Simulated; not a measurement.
Match the barriers

Saddle point of CH$_{6}$ClFGe, closed shell (CH₅FGe ([CH3][GeH2][F]) + HCl → CH₅ClGe ([CH3][GeH2][Cl]) + HF; bonds formed: Ge1–Cl7, F2–H6; bonds broken: Ge1–F2, H6–Cl7), PBE0-D4/def2-TZVP structure:

Ge1  (-0.502, 0.398, -0.469)
F2  (1.374, 1.166, -1.010)
H3  (-0.565, 0.217, -2.001)
H4  (-1.638, 1.340, -0.063)
C5  (-0.267, -1.306, 0.407)
H6  (1.480, 1.492, -0.029)
Cl7  (0.753, 1.576, 1.477)
H8  (-0.536, -1.231, 1.458)
H9  (-0.880, -2.055, -0.098)
H10  (0.781, -1.597, 0.327)
(Å)

Program: an electronic-structure code. Basis: def2-TZVPP, with def2-QZVPP for the basis limit. Cores are frozen in the correlated methods. Filled d shells of the heavier atoms are correlated. The def2 sets are not built for correlating such inner shells, so the correlated values are less sure here. Extrapolation: Hartree–Fock as exp(−7.88 √X), correlation as X^−2.97. Four methods, as single points on the PBE0-D4 structures, gave these electronic barriers from the start structure: 0.837, 0.956, 1.217, 1.608 eV.

(1) The methods were, in alphabetical order, BHLYP-D4, HF, PBE-D4, r2SCAN-D4. Which gave which? (A judgement: the text doesn't fix the answer.)

No T1 diagnostic of these runs exceeds 0.012.

## Answers

(1) The calculation gives: PBE-D4 0.837; r2SCAN-D4 0.956; BHLYP-D4 1.217; HF 1.608 eV. For comparison, CCSD(T) at an estimated basis limit (MP2 extrapolated from triple and quadruple zeta, plus CCSD(T) − MP2 in triple zeta) gives 1.158 eV.

Labels in which every atom is bracketed show which atoms are joined, not bond orders.

For scale, one of the runs: CCSD(T)/def2-TZVPP, 236 basis functions, launched by `dft run in.yaml --threads 8 --pin off --events-out ev --progress --plain --max-ram 19148MiB`. Hardware: 8 CPU threads of an Intel Xeon 6975P-C, shared host. Wall time 22 s; peak host memory 4.9 GiB.
